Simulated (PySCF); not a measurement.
# From computed data to an observable: oscillator strength and radiative lifetime

B(H)2(F)(OH2) (BFH4O), SMILES BF.O (of its parts, which are bonded in the computed structure), neutral, multiplicity 1.

The structure is a stationary point at r2SCAN-D4/def2-TZVP.

TDA-ωB97X/def2-SVPD (PySCF 2.14.0) puts the first singlet state with f over 0.02 at 9.07 eV (vertical), with the transition dipole (0.270, -0.605, 0.000) in atomic units.

Find the oscillator strength, the wavelength and the radiative lifetime that this transition would have in vacuum if emission retraced absorption.


|μ|² = 0.4389 au, so |μ| = 1.68 D. ΔE = 9.07/27.211 = 0.3333 hartree. f = (2/3) ΔE |μ|² = 0.098 (the program prints 0.098).
λ = 1239.84/9.07 = 137 nm; ν = 73154 cm⁻¹.
Einstein's coefficient A = 0.6670 ν² f s⁻¹ (ν in cm⁻¹) = 3.5e8 s⁻¹, so τ = 1/A = 2.9 ns. This state is S3; the lower singlets have f = 0.010, 0.019. The figure is the radiative limit of this one transition; relaxation, internal conversion, crossing to triplets and a medium change what is measured.
